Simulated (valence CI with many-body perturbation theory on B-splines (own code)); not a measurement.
Sensitivity of CI+MBPT for Hs⁹⁵⁺

Calculated by relativistic CI+MBPT: three valence electrons over a frozen Dirac-Fock core [Ne], a basis of 6 s, 6 p, 5 d, 3 f, 1 g functions for each j, with the one-electron correlation potential Σ1 (screened to all orders), the two-electron term Σ2, the three-electron term Σ3, Breit, model QED; selected single and double excitations, second order for the rest, scaled by the run's own slope (own B-spline code, finite nucleus).

The last digits are not significant, and no measured levels were compared; by estimate large intervals hold to a few tenths of a per cent, small ones and those within an open d or f shell to about a per cent.

The reference run has the lowest level (3s^2 3p1/2) J=1/2 and an ionisation energy of 17710.6 eV. Its largest variational space holds 2882 state functions.

Levels are named by their leading jj configuration (3d3/2^4 stands for four electrons in 3d with j = 3/2), which in mixed levels can hold well under half, so a name can repeat and another be missing. Letters in brackets count levels of one name in rising energy.

Changed runs:
A. correlating orbitals by l 3 3 3 2 1 → 2 1 3 0 1; size limit of the variational space 10000 → 6000
B. QED terms on → off
C. scale of Σ2 1 → 0
D. Davidson iteration limit 60 → 1 (bad on purpose)

Excitation energies of the reference run in cm⁻¹, and shifts in cm⁻¹:

| Level | Reference | A | B | C | D |
| --- | --- | --- | --- | --- | --- |
| (3s 3p1/2^2) J=1/2 | 2554000 | +507 | +137773 | +1413 | 0 |
| (3s^2 3p3/2) J=3/2 | 19870400 | -636 | +2690 | -2341 | +1.7 |
| (3s 3p1/2 3p3/2) J=3/2 [a] | 21977900 | -811 | +136887 | -4218 | +4.1 |
| (3s 3p1/2 3p3/2) J=5/2 | 22227900 | -216 | +138743 | -2230 | +15 |
| (3s 3p1/2 3p3/2) J=3/2 [b] | 22404200 | -276 | +104421 | -1243 | +2.8 |
| (3s 3p1/2 3p3/2) J=1/2 | 22626800 | +133 | +139187 | +2216 | +2.0 |
| (3s^2 3d3/2) J=3/2 | 23044400 | +1454 | +84059 | +5256 | +2.7 |
| (3s 3p1/2 3d3/2) J=3/2 [a] | 24698600 | -518 | +188094 | -2575 | +4.0 |
| (3s 3p1/2 3d3/2) J=5/2 | 24969700 | +496 | +183341 | -395 | +15 |
| (3p1/2^2 3p3/2) J=3/2 | 25011400 | +380 | +238150 | +1375 | +2.7 |
| (3s 3p1/2 3d3/2) J=1/2 | 25370000 | +1899 | +183350 | +4205 | +1.2 |
| (3s 3p1/2 3d3/2) J=3/2 [b] | 25576600 | +1511 | +215187 | +6185 | +2.5 |
| Ionisation energy (eV) | 17710.6 | -0.21 | +5.3 | -0.24 | 0 |

Run D: The Davidson iterations stopped at their limit.

Timing: 4 timed runs behind this (1 unconverged or failed) lasted 6.1 to 8.3 s of wall time each, on one thread of Intel Xeon Platinum 8375C (Ice Lake). The hosts were shared, so the times are rough.
